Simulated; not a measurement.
Reactions of `[NH2][SnH2][NH2]`.

Calculated with an electronic-structure code (gas phase, PBE0-D4/def2-TZVP geometries, no zero-point term in ΔE). CBS: MP2 limit from def2 TZ/QZ plus the TZ coupled-cluster correction, frozen cores. This one scheme is used for every species. Double bonds are as drawn, so ΔE can hold a change between cis and trans. Functionals use def2-TZVPP. Elements past krypton have def2 core potentials. For As, Br, Sn outer-core shells are correlated without core-valence functions, which leaves a few kJ/mol of doubt a bond. Scalar relativity is left out up to krypton. One conformer a species, not always the lowest.

| reaction | CCSD(T)/CBS(def2) (kJ/mol) |
| --- | --- |
| `[NH2][SnH2][NH2]` + CH₃OH → `C[O][SnH2][NH2]` + NH₃ | ? |
| `[NH2][SnH2][NH2]` + `COB(Br)OC` → `C[O][SnH2][NH2]` + `COB(N)Br` | -6 |
| `[NH2][SnH2][NH2]` + `C#C[O][Zn][CH3]` → `C#C[O][SnH2][NH2]` + `[CH3][Zn][NH2]` | 2 |
| `[NH2][SnH2][NH2]` + `O/C=C\F` → `[NH2][SnH2][OH]` + `N/C=C\F` | -42 |
| `[NH2][SnH2][NH2]` + `O[AsH]O` → `[NH2][SnH2][OH]` + `N[AsH]O` | -13 |
| `[NH2][SnH2][NH2]` + `C#COC(C)F` → `C#C[O][SnH2][NH2]` + `CC(N)F` | -82 |
| `[NH2][SnH2][NH2]` + `O[SiH2][SnH2][OH]` → `[NH2][SnH2][SiH2]O` + `[NH2][SnH2][OH]` | -13 |
| `[NH2][SnH2][NH2]` + `[F][Al]1[NH][SiH2]1` → `[NH2][SnH2][F]` + `[NH2][Al]1[NH][SiH2]1` | ? |
| `[NH2][SnH2][NH2]` + `C[SiH3]` → `[NH2][SnH2][CH2][SiH3]` + NH₃ | 5 |
| `[NH2][SnH2][NH2]` + `N=CF` → `[NH2][SnH3]` + `N=C(N)F` | ? |

**Question.** Fill in the missing values. (Best estimate.)

**Answer.** The calculation gave: `[NH2][SnH2][NH2]` + CH₃OH → `C[O][SnH2][NH2]` + NH₃: -29.0 kJ/mol; `[NH2][SnH2][NH2]` + `[F][Al]1[NH][SiH2]1` → `[NH2][SnH2][F]` + `[NH2][Al]1[NH][SiH2]1`: +23.9 kJ/mol; `[NH2][SnH2][NH2]` + `N=CF` → `[NH2][SnH3]` + `N=C(N)F`: +8.8 kJ/mol.

Largest T1 diagnostic: 0.016, for `C#C[O][Zn][CH3]`.

Wall-clock times of runs on species here (4 to 13 atoms): PBE0-D4/def2-TZVPP single point (26 runs), 0.46 to 4.9 s each on 2 to 4 threads, plus one NVIDIA H100 GPU for one of the runs; PBE0-D4/def2-TZVP vibrational analysis (20 runs), 7.5 s to 2.3 min each on 2 to 4 threads, plus one NVIDIA H100 GPU for 2 of the runs. They ran on various AMD EPYC and Arm Neoverse processors (where recorded). Some hosts and some GPUs were shared, and the program was a development build.
